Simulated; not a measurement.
Bk IV, configuration [Hg] 5f(up 4.5, down 4.5) 7s(up 0.5, down 0.5) 6p(up 2, down 2) (fractional occupations, a model configuration).

Method: scalar-relativistic Kohn-Sham, SCAN, spin-polarised, spherical densities, finite nucleus; meta-GGA in the generalised Kohn-Sham scheme; Fermi nuclear charge, rms radius 5.82 fm (estimated from 0.836 A^(1/3) + 0.57 fm); computed with a radial shooting solver on a logarithmic mesh with Libxc functionals.

Energy parts (eV):
| part | energy |
|---|---|
| total | -872112.26 |
| kinetic | 1048913.06 |
| electron-nucleus | -2226145.62 |
| Hartree | 319277.00 |
| exchange-correlation | -14156.70 |

Orbitals (lengths in bohr, moments of r in powers of bohr):
[
 {"orbital": "1s", "occ.": "2", "eigenvalue (eV)": "-132228.6", "<1/r>": "135.3", "<r^2>": "0.0002247", "<r>": "0.01260"},
 {"orbital": "2s", "occ.": "2", "eigenvalue (eV)": "-25302.80", "<1/r>": "31.96", "<r^2>": "0.003330", "<r>": "0.05282"},
 {"orbital": "2p", "occ.": "6", "eigenvalue (eV)": "-20617.68", "<1/r>": "25.86", "<r^2>": "0.003068", "<r>": "0.04999"},
 {"orbital": "3s", "occ.": "2", "eigenvalue (eV)": "-6536.140", "<1/r>": "11.72", "<r^2>": "0.02133", "<r>": "0.1364"},
 {"orbital": "3p", "occ.": "6", "eigenvalue (eV)": "-5247.114", "<1/r>": "10.03", "<r^2>": "0.02339", "<r>": "0.1419"},
 {"orbital": "3d", "occ.": "10", "eigenvalue (eV)": "-4213.891", "<1/r>": "9.233", "<r^2>": "0.01960", "<r>": "0.1295"},
 {"orbital": "4s", "occ.": "2", "eigenvalue (eV)": "-1747.590", "<1/r>": "5.126", "<r^2>": "0.09729", "<r>": "0.2937"},
 {"orbital": "4p", "occ.": "6", "eigenvalue (eV)": "-1326.132", "<1/r>": "4.453", "<r^2>": "0.1151", "<r>": "0.3184"},
 {"orbital": "4d", "occ.": "10", "eigenvalue (eV)": "-930.9786", "<1/r>": "4.018", "<r^2>": "0.1249", "<r>": "0.3297"},
 {"orbital": "4f", "occ.": "14", "eigenvalue (eV)": "-525.1221", "<1/r>": "3.676", "<r^2>": "0.1204", "<r>": "0.3215"},
 {"orbital": "5s", "occ.": "2", "eigenvalue (eV)": "-420.7692", "<1/r>": "2.345", "<r^2>": "0.4050", "<r>": "0.6022"},
 {"orbital": "5p", "occ.": "6", "eigenvalue (eV)": "-287.6415", "<1/r>": "2.011", "<r^2>": "0.5176", "<r>": "0.6794"},
 {"orbital": "5d", "occ.": "10", "eigenvalue (eV)": "-154.5816", "<1/r>": "1.686", "<r^2>": "0.7059", "<r>": "0.7885"},
 {"orbital": "5f", "occ.": "9", "eigenvalue (eV)": "-34.4622", "<1/r>": "1.137", "<r^2>": "1.627", "<r>": "1.162"},
 {"orbital": "6s", "occ.": "2", "eigenvalue (eV)": "-85.8567", "<1/r>": "0.9975", "<r^2>": "1.949", "<r>": "1.322"},
 {"orbital": "6p", "occ.": "4", "eigenvalue (eV)": "-54.2842", "<1/r>": "0.7959", "<r^2>": "2.914", "<r>": "1.614"},
 {"orbital": "7s", "occ.": "1", "eigenvalue (eV)": "-24.9904", "<1/r>": "0.4215", "<r^2>": "10.08", "<r>": "3.015"}
]

The highest occupied level is 7s at -24.990 eV. The density falls to 0.001 e/bohr^3 at r = 4.08 bohr.

Cost: the run behind this took 1.7 s on one thread (processor not recorded).
